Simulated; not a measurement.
Reaction (ligand exchange at a B–C bond): `BC(=O)CO` + `B1N[SiH2]1` → `BN1B[SiH2]1` + `O=CCO`

Gas-phase electronic energies from the program, PBE0-D4/def2-TZVP geometries. CCSD(T)/CBS adds triple-zeta CCSD(T) − MP2 to the extrapolated MP2 energy (def2 sets, frozen cores). Functionals use def2-TZVPP. One conformer a species, not always the lowest. Close contacts that the SMILES don't draw, and that count in the energies: O···B 1.73 Å in `BC(=O)CO`.

| level | ΔE (kcal/mol) |
| --- | --- |
| BHLYP-D4 | -23.7 |
| CAM-B3LYP-D4 | -20.9 |
| BLYP | -20.9 |
| HF/CBS(def2) | -29.4 |

**Question.** What does CCSD(T)/CBS give? (Estimate.)

**Answer.** Computed: -20.2 kcal/mol. The listed levels differ from it by -3.5, -0.7, -0.7, -9.2 kcal/mol.

Largest T1 diagnostic among the species: 0.014.

In def2-TZVPP, CCSD(T) changes the Hartree–Fock value by +9.3 kcal/mol (the triples alone add +1.1 kcal/mol) and MP2 changes it by +8.7 kcal/mol. From PBE to PBE0 (25 % exact exchange), in def2-TZVPP and without D4, ΔE moves by −1.5 kcal/mol.

CCSD(T)/CBS has its own doubt, a few kJ/mol and more with outer-core shells, so smaller differences from it don't rank the levels.

Wall times of runs on species here (7 to 10 atoms): BHLYP-D4/def2-TZVPP single point (4 runs), 1.9 to 4.2 s each; PBE0-D4/def2-TZVP vibrational analysis (4 runs), 46 s to 3.2 min each. They ran on 2 threads of Arm Neoverse V1 or Arm Neoverse V2. The hosts were shared with other jobs. The program was a development build.
